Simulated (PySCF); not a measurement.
## Simulated absorption spectrum

Compound: C₄H₉ClSi.
SMILES: `[C@H]1(C[C@H]([SiH3])C1)Cl`

Level of theory: TDDFT CAM-B3LYP/def2-SVPD, vertical, gas phase, core orbitals frozen in the response (PySCF 2.14.0, density-fitted response routines). Isolated species at its GFN2-xTB geometry (one conformer only).

Each state is given a Gaussian of 0.5 eV full width at half maximum, with ε(max) = 2.175×10⁸ f / Δν̃ (Δν̃ the width in cm⁻¹). The width is an assumption, not a result. The curve ends short of the highest state used, and states not computed would add to its high-energy end.

λ (nm), ε (L mol⁻¹ cm⁻¹) and a bar:
```
    159.1       3361 ##############################
    159.6       3042 ###########################
    160.2       2697 ########################
    160.8       2395 #####################
    161.3       2178 ###################
    161.9       1960 #################
    162.5       1787 ################
    163.0       1676 ###############
    163.6       1580 ##############
    164.1       1529 ##############
    164.7       1497 #############
    165.3       1491 #############
    165.8       1502 #############
    166.4       1529 ##############
    166.9       1558 ##############
    167.5       1595 ##############
    168.1       1629 ###############
    168.6       1651 ###############
    169.2       1667 ###############
    169.7       1669 ###############
    170.3       1656 ###############
    170.9       1625 ##############
    171.4       1586 ##############
    172.0       1524 ##############
    172.5       1460 #############
    173.1       1372 ############
    173.7       1274 ###########
    174.2       1186 ###########
    174.8       1077 ##########
    175.3        984 #########
    175.9        875 ########
    176.5        768 #######
    177.0        683 ######
    177.6        587 #####
    178.2        500 ####
    178.7        433 ####
    179.3        361 ###
    179.8        308 ###
    180.4        252 ##
    181.0        204 ##
    181.5        170 #
    182.1        135 #
    182.6        111 #
    183.2         86 #
    183.8         67 #
    184.3         54 
    184.9         41 
    185.4         32 
    186.0         24 
    186.6         18 
    187.1         14 
    187.7         10 
    188.2          8 
    188.8          6 
    189.4          4 
    189.9          3
```

Task: Where are the band maxima, and which computed states make them?

Result: 170 nm (7.31 eV), ε about 1700, made up of S1 (91%) (ε in L mol⁻¹ cm⁻¹; maxima over ε = 5, shares over 10%). At its high-energy end, 7.79 eV, the curve is still rising (ε about 3300, from S4 and S5). The states used: S1 7.28 eV (f 0.029); S2 7.38 eV (f 0.0003); S3 7.63 eV (f 0.0053); S4 7.93 eV (f 0.046); S5 8.12 eV (f 0.051); S6 8.26 eV (f 0.0005); S7 8.34 eV (f 0.037); S8 8.39 eV (f 0.154).

Task: Coming from long wavelengths, where does ε first pass 100 L mol⁻¹ cm⁻¹?

Result: At about 183 nm (6.78 eV), 0.50 eV below S1.

Task: What would ε be at 7.31 eV, the highest of these maxima, with half the width (0.25 eV)?

Result: About 2990 L mol⁻¹ cm⁻¹ against 1670, a factor of about 1.8; a lone state at its own centre would give exactly 2.

The run took 74 s of wall time on Arm Neoverse N1, one thread, shared host, and the process peaked at 0.92 GiB of memory.

Without π bonds the low states are Rydberg-like; a valence basis with one diffuse set may place them up to an eV too high.
